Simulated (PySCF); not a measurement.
Cl$_{4}$MoO, singlet, at a GFN2-xTB geometry (such geometries of metal compounds can be far from the true shape) (core potentials on Mo); DF-BLYP/def2-SVP (PySCF).

A correct input:

PySCF was given this input:
```python
from pyscf import gto, scf, dft

mol = gto.Mole()
mol.atom = '''
    Mo    0.183455   -0.046223    0.171676
    O     1.353595   -0.341047    1.266692
    Cl   -1.406310    0.354329   -1.316023
    Cl    0.330105    2.171648    0.450281
    Cl    1.327382   -1.037726   -1.479514
    Cl   -1.341402   -1.213562    1.325023
'''
mol.basis = 'def2-svp'
mol.ecp = {'Mo': 'def2-svp'}
mol.charge = 0
mol.spin = 0
mol.verbose = 4
mol.build()

mf = dft.RKS(mol)
mf.xc = 'blyp'
mf = mf.density_fit(auxbasis='def2-universal-jkfit')
mf.kernel()
mf.analyze()
```

It converges to -1983.73087 Eh.

Edit:
```diff
 mol.spin = 0
+mol.max_memory = 4
 mol.build()
```

Question: Predict the outcome of the edited job.

Answer: max_memory was typed in GB, but PySCF reads MB. The program accepts it and gives the same energy as the correct input, -1983.73087 Eh, so here the slip does no harm.

Edit:
```diff
 mf = dft.RKS(mol)
-mf.xc = 'blyp'
+mf.func = 'blyp'
 mf = mf.density_fit(auxbasis='def2-universal-jkfit')
```

Question: What does the program do after this edit?

Answer: The functional was set on a name that is no attribute, so the default LDA ran. The run ends without an error, but with the wrong result: -1977.24027 Eh against -1983.73087 Eh for the correct input (6.49 Eh). Signs: functional in use LDA,VWN in place of blyp.

Edit:
```diff
 mol.basis = 'def2-svp'
-mol.ecp = {'Mo': 'def2-svp'}
 mol.charge = 0
```

Question: What happens when this is run?

Answer: The core potential that belongs to the basis was left out. The run ends without an error, but with the wrong result: -2750.06428 Eh against -1983.73087 Eh for the correct input (-766.33 Eh). Signs: nuclear repulsion 1148.45 Eh in place of 624.59 Eh; electrons (alpha, beta) 59, 59 in place of 45, 45; electrons on the grid 118.000 in place of 90.000.
